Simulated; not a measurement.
Q: Coulomb parameter of the 4f shell of the ytterbium ion Yb2+ in the model configuration [Xe] 4f13 6p1, as a second difference U = [E(n + 1) + E(n - 1) - 2 E(n)] / (1)^2 with all orbitals relaxed. "Bare": the charge of the atom changes with n. "Screened": the 6p shell takes up the change at fixed total charge, which measures U(4f,4f) + U(6p,6p) - 2 U(4f,6p). Calculated with a radial shooting solver on a logarithmic mesh with Libxc functionals: scalar-relativistic Kohn-Sham, PBE, spin-unpolarised, spherical densities, point nucleus. Estimate both.

A: U(bare) = 18.572 eV, U(screened by 6p) = 9.167 eV, against the Slater integral F0(4f,4f) = 34.711 eV with frozen orbitals.

Cost: 5 timed runs behind this took 0.15 to 0.18 s of wall time each (median 0.16 s), on one thread (processor not recorded).
